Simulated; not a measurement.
Input (RPA@PBE/cc-pVTZ):

Input:
```yaml
crystal:
  periodic: [false, false, false]
  atoms:
    - {symbol: Se, position_ang: [0.04635993, 0.01112082, 0.51766267]}
    - {symbol: F, position_ang: [0.55151534, 1.05798314, -0.93005860]}
    - {symbol: F, position_ang: [-0.72665283, -1.09999510, -1.02555591]}
basis:
  gaussian:
    orbitals: cc-pVTZ
hamiltonian:
  xc: pbe
total_charge: -1
magnetization: {spin_polarized: true, initial_magnetization: 1}
correlation: {method: rpa, electrons: outside_noble_gas}
```

Output:

```
Functional definition: PBE
integrals: 0.07 GiB planned
666 factors; integrals over basis functions are off by at most 7.0e-4 eV
mean field: 0.27 GiB planned
mean field evaluation 1: about -70769.4387 eV, gradient 2.7e1 eV
mean field evaluation 2: about -70769.4328 eV, gradient 2.7e1 eV
mean field evaluation 4: about -70771.5899 eV, gradient 8.2e0 eV
mean field evaluation 8: about -70771.8001 eV, gradient 4.1e-1 eV
mean field evaluation 16: about -70771.7998 eV, gradient 1.0e-4 eV
mean field evaluation 32: about -70770.5787 eV, gradient 2.7e0 eV
mean field -70771.79976922 eV, -2600.8156706700 hartree, gradient 6.4e-6 eV, S^2 0.752126; 1 other end points of the search recorded, 0 dependent functions left out
16 core orbitals not correlated
reference -70715.40872869 eV, -2598.7433381537 hartree; 11, 10 occupied and 76, 77 virtual orbitals, 666 factors
Total energy: -70743.51407917 eV, -2599.7761907333 hartree
```
